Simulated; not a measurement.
Reactions of CH6FInSi, SMILES `C[SiH](F)[InH2]`.

Computed with an electronic-structure code on PBE0-D4/def2-TZVP structures; ΔE is electronic, products minus reactants. CBS: MP2 limit from def2 TZ/QZ plus the TZ coupled-cluster correction, frozen cores. This one scheme is used for every species. Double bonds are as drawn, so ΔE can hold a change between cis and trans. Functionals use def2-TZVPP. Triplets are unrestricted, without spin–orbit coupling. Elements past krypton have def2 core potentials. For In outer-core shells are correlated without core-valence functions, which leaves a few kJ/mol of doubt a bond. One conformer a species, not always the lowest. Close contacts that the SMILES don't draw, and that count in the energies: In···N 2.39 Å in `N[SiH2][NH][InH2]`.

```csv
reaction,r2SCAN-D4 (kcal/mol),MP2/CBS(def2) (kcal/mol),CCSD/CBS(def2) (kcal/mol),B2PLYP (kcal/mol)
`C[SiH](F)[InH2]` → `[CH2]` (triplet) + `F[SiH2][InH2]`,110.6,119.2,112.8,112.9
`C[SiH](F)[InH2]` + `[SiH3]S/C=C/S` → `S/C=[CH]\[InH2]` + `C[SiH](F)S[SiH3]`,-22.3,-25.7,-23.4,-21.8
`C[SiH](F)[InH2]` + `[OH][AlH2]` → `C[SiH](F)[O][AlH2]` + `[InH3]`,-30.0,-29.7,-30.5,-30.8
`C[SiH](F)[InH2]` + NH₃ → `C[SiH](N)[InH2]` + H–F,21.8,19.0,20.5,22.0
`C[SiH](F)[InH2]` + `BBO` → `BBO[SiH](C)F` + `[InH3]`,-22.7,-22.8,-23.2,-23.4
`C[SiH](F)[InH2]` + `[SiH3]Cl` → `C[SiH](F)[SiH2]Cl` + `[InH3]`,4.7,7.3,6.4,6.3
`C[SiH](F)[InH2]` → `[F][InH2]` + `C[SiH]`,76.6,77.1,72.7,71.4
`C[SiH](F)[InH2]` + `N[SiH2]N` → `N[SiH2][NH][InH2]` + `C[SiH2]F`,-9.3,-14.0,-11.6,-9.3
`C[SiH](F)[InH2]` + `CC(C)(C)C(=O)O` → `COC(=O)C(C)(C)C` + `F[SiH2][InH2]`,21.8,23.3,21.7,20.8
`C[SiH](F)[InH2]` + `[SiH3]N[SiH](Cl)Cl` → `C[SiH](F)N[SiH](Cl)Cl` + `[SiH3][InH2]`,-11.1,-10.1,-10.2,-9.7
```

(1) Give the CCSD(T)/CBS values in the same order. (An estimate is asked.)

Largest T1 diagnostic: 0.016, for `[F][InH2]`.

Results:

(1) Computed: 115.6, -23.8, -29.7, 20.0, -22.6, 6.2, 72.9, -12.6, 21.7, -10.3 kcal/mol.

Wall-clock times of runs on species here (2 to 20 atoms): PBE0-D4/def2-TZVPP single point (26 runs), 0.15 to 13 s each on 2 to 4 threads, plus one NVIDIA H100 GPU for 3 of the runs; PBE0-D4/def2-TZVP vibrational analysis (21 runs), 1.2 s to 5.2 min each on 2 to 4 threads. They ran on various AMD EPYC, Arm Neoverse and Intel Xeon processors (where recorded). Some hosts and some GPUs were shared with other jobs. The program was a development build.
